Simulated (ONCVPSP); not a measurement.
# PBE ONCV dataset for osmium (Os), fully relativistic all-electron reference.

Os, optimised norm-conserving Vanderbilt (ONCV), made with ONCVPSP 4.0.1 (PBE, fully relativistic). Core [Xe] 4f14, reference 5d6 6s1 6p1. Waves: 6s: rc 2.40 bohr, ncon 4, nbas 7, qcut 3.5 1/bohr, 2 projectors, debl 1.8 Ha; 6p: rc 3.55 bohr, ncon 5, nbas 9, qcut 2.1 1/bohr, 2 projectors, debl 2.9 Ha; 5d: rc 2.15 bohr, ncon 3, nbas 8, qcut 6 1/bohr, 1 projector. Local part: polynomial inside 1.90 bohr (lpopt 5, dvloc0 6 Ha). Core correction: none.

Open shells are filled in proportion to 2j + 1.

All-electron outer shells of the reference configuration (PBE, scalar-relativistic, ld1.x):

```tsv
shell	level (eV)	outermost node (bohr)	outermost maximum (bohr)
4f	-53.77	–	0.40
5p	-52.65	0.55	1.03
5d	-7.92	0.60	1.36
6s	-7.36	1.20	2.45
6p	-2.12	1.43	3.43
```

(1) Does this generation succeed?

Results:

(1) No. ONCVPSP 4.0.1 stopped with "ERROR pspot: first pseudo wave function has node, program will stop": the optimised pseudo-wave of the first projector has a node, so the radial equation cannot be inverted for a potential. It happened in the s channel.

Time and hardware: the ONCVPSP run behind this lasted 0.47 s of wall time on one thread (processor not recorded). Command: `oncvpspr.x < Os.dat > Os.out`.
